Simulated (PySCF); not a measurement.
The group X on ethyl-X is varied. Isolated molecules, 0 K electronic values unless said otherwise. One relaxed conformer stands for each flexible species; it need not be the lowest. Strings in code marks are SMILES.

The LUMO from two functionals at the same geometries (B3LYP-D3(BJ)/def2-TZVP), both in PySCF: PBE-D3(BJ)/def2-TZVP and B3LYP-D3(BJ)/def2-TZVP. B3LYP has the VWN-RPA correlation part, as in Gaussian. 

| species | B3LYP-D3(BJ)/def2-TZVP (eV) |
|---|---|
| X = bromo | -0.29 |
| X = acetyl (`CCC(C)=O` (C–C–C–O torsion 7°)) | -0.58 |
| X = carboxy (`OC(=O)CC` (C–C–C–O torsion 0°, O–C–O–H torsion 0°)) | -0.06 |
| X = boryl (`BCC`) | -1.51 |

**Question.** What does PBE-D3(BJ)/def2-TZVP give for each?

**Answer.** 
- X = bromo: -1.04
- X = acetyl (`CCC(C)=O` (C–C–C–O torsion 7°)): -1.47
- X = carboxy (`OC(=O)CC` (C–C–C–O torsion 0°, O–C–O–H torsion 0°)): -0.90
- X = boryl (`BCC`): -2.30
Over these rows, drawn at random from the members with no instability flagged (it was tested for open shells, ions and some series alone), PBE minus B3LYP-D3(BJ): mean -0.82 eV, from -0.90 eV to -0.75 eV.
